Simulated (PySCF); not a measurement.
**Rn⁴⁷⁺: ionisation energy**

Rn⁴⁷⁺ [Kr] 4d3 [4d3/2^3, M_J = 3/2] → Rn⁴⁸⁺ [Kr] 4d2 [4d3/2^2, M_J = 2], as a difference of total energies. Calculation: PySCF 2.14, in an uncontracted even-tempered set (16 s from 6.6 bohr⁻², ratio 2.8; 14 p from 8.5 bohr⁻², ratio 2.8; 9 d from 8.5 bohr⁻², ratio 2.8; 3 f from 32 bohr⁻², ratio 3); the two-component X2C-1e Hamiltonian. Correlated levels: [Ar] 3d10 frozen; the 90 highest virtual spinors dropped. "Screened" scales the spin-orbit matrix elements by Boettger's factors to mimic the two-electron term; Breit and QED terms are absent.

| method | ionisation energy (eV) |
| --- | --- |
| GHF (spin-free) | 2517.3 |
| GMP2 (spin-free) | 2517.2 |
| GHF (screened spin-orbit) | 2536.0 |
| GMP2 (screened spin-orbit) | 2536.4 |

Breit and QED terms and the two-electron picture change are absent.

The spin-free rows relax to the high-spin LS determinant and lack the spin-orbit shift.

The labels give the starting determinants; with spin-orbit coupling the two ends relaxed to ⟨J²⟩ = 3.76, ⟨L²⟩ = 7.67, ⟨S²⟩ = 2.17 and ⟨J²⟩ = 6.01, ⟨L²⟩ = 10.19, ⟨S²⟩ = 1.64.

For comparison: 2535 ± 4 eV (theoretical estimate listed by NIST; NIST Atomic Spectra Database, ionization energies).
